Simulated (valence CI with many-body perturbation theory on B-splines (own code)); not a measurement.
Which ion has this spectrum?

A relativistic CI+MBPT calculation for an atom or ion with 23 electrons gives these levels (cm⁻¹):

| J | Parity | E | g |
| --- | --- | --- | --- |
| 5/2 | even | 0 | 1.24 |
| 5/2 | even | 818525 | 1.32 |
| 7/2 | even | 920819 | 1.16 |
| 11/2 | even | 928605 | 1.09 |
| 3/2 | even | 941622 | 1.12 |
| 9/2 | even | 984989 | 1.12 |
| 5/2 | even | 1023688 | 1.12 |
| 7/2 | even | 1062079 | 1.06 |
| 1/2 | even | 1067334 | 1.74 |
| 3/2 | even | 1234788 | 0.80 |
| 5/2 | even | 1728399 | 1.32 |
| 11/2 | even | 1809376 | 1.09 |
| 7/2 | even | 1810185 | 1.20 |
| 9/2 | even | 1829274 | 1.14 |

The energies are calculated, and their last digits are not significant.

(1) Which is it?
A. Hg57+
B. Po61+
C. At62+
D. Pb59+

Results:

(1) D. Pb59+, ground level (3d3/2^4 3d5/2) J=5/2.

Timing: the calculation behind this took 91 s on one thread of Arm Neoverse V2. The host was shared with other jobs, which can slow a run.
